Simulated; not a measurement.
Two isomers of C2H8O2Si: A = `CC(O)O[SiH3]`, B = `CO[SiH2]OC`.

Computed with an electronic-structure code on PBE0-D4/def2-TZVP structures; ΔE is electronic, products minus reactants. CBS: MP2 limit from def2 TZ/QZ plus the TZ coupled-cluster correction, frozen cores. DFT in def2-TZVPP. One conformer a species, not always the lowest.

Task: Which isomer does CCSD(T)/CBS put lower? Give the gap. (Best estimate.)

Result: the program gave: B, by 21.2 kcal/mol.

Task: Give E(B) − E(A) in kcal/mol with CCSD(T)/def2-TZVPP, PBE0-D4, MP2/def2-TZVPP, B2PLYP, CCSD/def2-TZVPP, PBE-D4, r2SCAN-D4. (Estimate.)

Result: The calculation gave: CCSD(T)/def2-TZVPP -20.8, PBE0-D4 -19.5, MP2/def2-TZVPP -21.4, B2PLYP -22.4, CCSD/def2-TZVPP -21.4, PBE-D4 -19.1, r2SCAN-D4 -20.5. None reverses the order clearly.

Largest T1 diagnostic: 0.011.

In def2-TZVPP, CCSD(T) changes the Hartree–Fock value by +3.3 kcal/mol (the triples alone add +0.6 kcal/mol) and MP2 changes it by +2.8 kcal/mol.

Wall times of runs on species here (13 atoms): PBE-D4/def2-TZVPP single point (2 runs), 2.6 to 2.9 s each; PBE0-D4/def2-TZVP vibrational analysis, 3.4 min. They ran on 4 threads of Arm Neoverse V2 or Intel Xeon Platinum 8259CL. The hosts were shared, so the times are rough. The program was a development build.
